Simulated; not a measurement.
Reactions of `[SiH3]B[SiH2]Cl`.

Calculated with an electronic-structure code (gas phase, PBE0-D4/def2-TZVP geometries, no zero-point term in ΔE). CBS: MP2 limit from def2 TZ/QZ plus the TZ coupled-cluster correction, frozen cores. This one scheme is used for every species. DFT in def2-TZVPP. B3LYP here is the variant with VWN-RPA as its local correlation; programs differ in this. For Ga, Ge outer-core shells are correlated without core-valence functions, which leaves a few kJ/mol of doubt a bond. Scalar relativity is left out up to krypton. Each species was taken in one conformer, which may not be the lowest.

| reaction | B3LYP-D4 (kJ/mol) | B2PLYP (kJ/mol) | r2SCAN-D4 (kJ/mol) | CCSD(T)/CBS(def2) (kJ/mol) |
| --- | --- | --- | --- | --- |
| `[SiH3]B[SiH2]Cl` + `C[O][GeH]([F])[S]C` → `F[SiH2]B[SiH3]` + `C[O][GeH]([Cl])[S]C` | -47 | -45 | -43 | -46 |
| `[SiH3]B[SiH2]Cl` + `F[CH](F)[GaH2]` → `F[CH]([GaH2])B[SiH3]` + `F[SiH2]Cl` | -270 | -276 | -292 | -290 |
| `[SiH3]B[SiH2]Cl` + `C=NC[SiH3]` → `C=NB[SiH3]` + `[SiH3]C[SiH2]Cl` | -227 | -226 | -232 | -219 |
| `[SiH3]B[SiH2]Cl` + `N=C(O)F` → `O/C(F)=N/[SiH3]` + `B[SiH2]Cl` | -59 | -63 | -53 | -57 |
| `[SiH3]B[SiH2]Cl` + `BS[CH2][GeH3]` → `BSCB[SiH3]` + `Cl[SiH2][GeH3]` | -50 | -47 | -50 | -44 |
| `[SiH3]B[SiH2]Cl` + CH₃OH → `COB[SiH3]` + `[SiH3]Cl` | -165 | -170 | -160 | -160 |
| `[SiH3]B[SiH2]Cl` + `O=CS[SiH3]` → `[SiH3]BS[SiH3]` + `O=C[SiH2]Cl` | -78 | -82 | -71 | -85 |
| `[SiH3]B[SiH2]Cl` + `[OH][GeH]([OH])[F]` → `[OH][GeH]([F])[SiH2]Cl` + `OB[SiH3]` | -117 | -111 | -110 | -106 |
| `[SiH3]B[SiH2]Cl` + `N[PH][AlH2]` → `NPB[SiH3]` + `[AlH2][SiH2]Cl` | -28 | -29 | -34 | -28 |
| `[SiH3]B[SiH2]Cl` + `C[SiH](F)PN` → `C[SiH](F)[SiH2]Cl` + `NPB[SiH3]` | -37 | -37 | -44 | -36 |

Largest T1 diagnostic: 0.017, for `C=NB[SiH3]`.

Wall-clock times of runs on species here (5 to 13 atoms): PBE0-D4/def2-TZVPP single point (30 runs), 1.1 to 6.5 s each on 2 to 4 threads, plus one NVIDIA H100 GPU for 2 of the runs; PBE0-D4/def2-TZVP vibrational analysis (24 runs), 13 s to 5.2 min each on 2 to 4 threads. They ran on various AMD EPYC, Arm Neoverse and Intel Xeon processors (where recorded). Some hosts and some GPUs were shared, and the program was a development build.
